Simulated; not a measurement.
A set of 12 reactions (β-hydride elimination), with CCSD(T)/CBS values in kJ/mol:

| reaction | ΔE |
| --- | --- |
| `CN[SiH](F)OC` → `CN[SiH2]F` + `C=O` | 222.4 |
| `CN[SiH](F)OC` → `CO[SiH2]F` + `C=N` | 199.3 |
| `CN[SiH2]OC` → `CN[SiH3]` + `C=O` | 218.8 |
| `CN(C)[SiH]` → `[SiH2]` + `C=NC` | 248.6 |
| `C[CH2][In]([OH])[Cl]` → `[OH][InH][Cl]` + `C=C` | 125.1 |
| `C[N](C)[Ga]([Cl])[Cl]` → `[Cl][GaH][Cl]` + `C=NC` | 159.8 |
| `CC[O][SnH]([CH3])[F]` → `[CH3][SnH2][F]` + `CC=O` | 122.3 |
| `CO[Si](N)(F)Cl` → `N[SiH](F)Cl` + `C=O` | 224.1 |
| `CNP` → PH₃ + `C=N` | 97.8 |
| `C[O][In]([O]C)[O]C` → `C[O][InH][O]C` + `C=O` | 115.5 |
| `COB(C)F` → `CBF` + `C=O` | 250.2 |
| `CN[SiH2]OC` → `CO[SiH3]` + `C=N` | 192.4 |

Computed with an electronic-structure code on PBE0-D4/def2-TZVP structures; ΔE is electronic, products minus reactants. CCSD(T)/CBS adds triple-zeta CCSD(T) − MP2 to the extrapolated MP2 energy (def2 sets, frozen cores). This one scheme is used for every species. Functionals use def2-TZVPP. def2 core potentials past Kr. For Ga, In, Sn outer-core shells are correlated without core-valence functions, which leaves a few kJ/mol of doubt a bond. Scalar relativity is left out up to krypton. One conformer a species, not always the lowest.

Give the mean, mean absolute and largest difference (level minus CCSD(T)/CBS, kJ/mol) for: PBE-D4, r2SCAN-D4, PBE0-D4, ωB97X-V, ωB97M-V, B2PLYP, r2SCAN, PBE0, MP2/def2-TZVPP, CCSD/def2-TZVPP, CCSD(T)/def2-TZVPP, MP2/def2-QZVPP, SCS-MP2/def2-QZVPP, CCSD/CBS(def2). (Best estimate.)

The calculation gave: 
```
             level   mean  mean absolute  largest
            PBE-D4   -4.0            6.7    -15.1
         r2SCAN-D4    4.2            6.4     12.2
           PBE0-D4    7.7            9.2     16.9
           ωB97X-V    1.8            4.2     10.7
           ωB97M-V   -1.5            4.9    -12.0
            B2PLYP  -12.7           12.7    -21.7
            r2SCAN    1.4            5.4    -11.5
              PBE0   -0.6            6.2    -16.8
    MP2/def2-TZVPP    5.5            5.9     13.5
   CCSD/def2-TZVPP   -7.6            7.6    -14.1
CCSD(T)/def2-TZVPP   -6.8            6.8    -11.6
    MP2/def2-QZVPP    9.6            9.6     17.4
SCS-MP2/def2-QZVPP   -4.0            4.1     -8.5
    CCSD/CBS(def2)   -0.7            1.7     -5.1
```

The largest T1 diagnostic in the set is 0.017, for `C[O][InH][O]C` (customary mark 0.02).

CCSD(T)/CBS is a level of theory with its own doubt, and the functionals carry their triple-zeta basis error, so these figures describe this set and don't rank the functionals.

Wall-clock times of runs on species here (3 to 16 atoms): PBE0-D4/def2-TZVPP single point (27 runs), 0.25 to 9 s each on 2 to 4 threads, plus one NVIDIA H100 GPU for 4 of the runs; wB97X-V/def2-TZVPP single point (27 runs), 0.7 to 14 s each on 2 to 4 threads, plus one NVIDIA H100 GPU for 4 of the runs; MP2/def2-QZVPP single point (20 runs), 3.7 to 35 s each on 2 to 4 threads, plus one NVIDIA H100 GPU for 4 of the runs; PBE0-D4/def2-TZVP vibrational analysis (24 runs), 0.9 s to 3.9 min each on 2 to 4 threads, plus one NVIDIA H100 GPU for one of the runs. They ran on various AMD EPYC, Arm Neoverse and Intel Xeon processors (where recorded). Some hosts and some GPUs were shared, so the times are rough. The program was a development build.
